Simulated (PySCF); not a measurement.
## Field gradients at the hydrogen positions

Species: C₄H₉FGe.
SMILES with atom numbers: `[CH3:1][C@@H:2]1[GeH2:3][CH2:4][C@@H:5]1[F:6]` (hydrogens: H7, H8, H9 on C1; H10 on C2; H11, H12 on Ge3; H13, H14 on C4; H15 on C5)

Structure used (PBE0-D3(BJ)/def2-SVP), in Å, numbered top down from 1:
```
atom  x, y, z in Å
C1     1.920    0.362    0.291
C2     0.574    0.175   -0.371
Ge3   -1.090    1.187    0.059
C4    -1.657   -0.681   -0.294
C5    -0.209   -1.105   -0.026
F6    -0.077   -1.340    1.335
H7     2.641   -0.408   -0.035
H8     2.351    1.345    0.047
H9     1.833    0.290    1.384
H10    0.660    0.223   -1.471
H11   -1.236    1.655    1.516
H12   -1.554    2.299   -0.904
H13   -1.931   -0.814   -1.351
H14   -2.392   -1.192    0.343
H15    0.134   -2.023   -0.538
```

Level: PBE0/pcSseg-1 (PySCF, non-relativistic); Q(2H) = 0.00286 b; rigid geometry, the same for H and D, with no vibrational averaging.

Problem. Rank these positions by the coupling χzz of a deuteron there, largest first.
A. H11 (Ge–H hydrogen)
B. H7 (methyl hydrogen)
C. H13 (methylene hydrogen)
D. H15 (methine hydrogen)

Solution. C (200 kHz), B (193 kHz), D (183 kHz), A (90 kHz).

Problem. Tabulate Vzz, the asymmetry η and χzz = 234.96 MHz × Q × Vzz for every hydrogen position.

Solution. 
| atom | bonded to | bond length (Å) | Vzz (au) | η | χzz (kHz) |
| --- | --- | --- | --- | --- | --- |
| H7 | C1 | 1.104 | 0.2875 | 0.03 | 193 |
| H8 | C1 | 1.100 | 0.2941 | 0.02 | 198 |
| H9 | C1 | 1.099 | 0.2916 | 0.03 | 196 |
| H10 | C2 | 1.104 | 0.2861 | 0.06 | 192 |
| H11 | Ge3 | 1.538 | 0.1343 | 0.01 | 90 |
| H12 | Ge3 | 1.542 | 0.1322 | 0.00 | 89 |
| H13 | C4 | 1.100 | 0.2970 | 0.05 | 200 |
| H14 | C4 | 1.098 | 0.3013 | 0.04 | 202 |
| H15 | C5 | 1.106 | 0.2720 | 0.07 | 183 |

Problem. Average by the element that carries the hydrogen.

Solution. on C: 195 kHz over 7 positions, mean bond length 1.102 Å; on Ge: 90 kHz over 2 positions, mean bond length 1.540 Å.

Problem. How does χzz go with the bond length over the 7 C–H bonds?

Solution. A straight-line fit has a slope of -18.7 kHz for each 0.01 Å, with a correlation coefficient of -0.92, over lengths from 1.098 to 1.106 Å. The longer bonds have the smaller couplings here.

Problem. Give the 2H NMR doublet splittings at H15 for a magnetic field along the z, y and x axes of the gradient: 3χ/2, 3χ(1 + η)/4, 3χ(1 − η)/4.

Solution. With |χ| = 182.8 kHz and η = 0.074: 274, 147 and 127 kHz, to first order and without motion.

Isolated species at its PBE0-D3(BJ)/def2-SVP geometry (one conformer only). The calculation is non-relativistic, for germanium too. These gradients aren't converged with respect to the basis.

Run time: the PBE0/pcSseg-1 NMR shielding run behind this (15 atoms in its input) took 23 s on one thread of Arm Neoverse V2, with a peak memory of 0.98 GiB. The host was shared, so the time is rough.
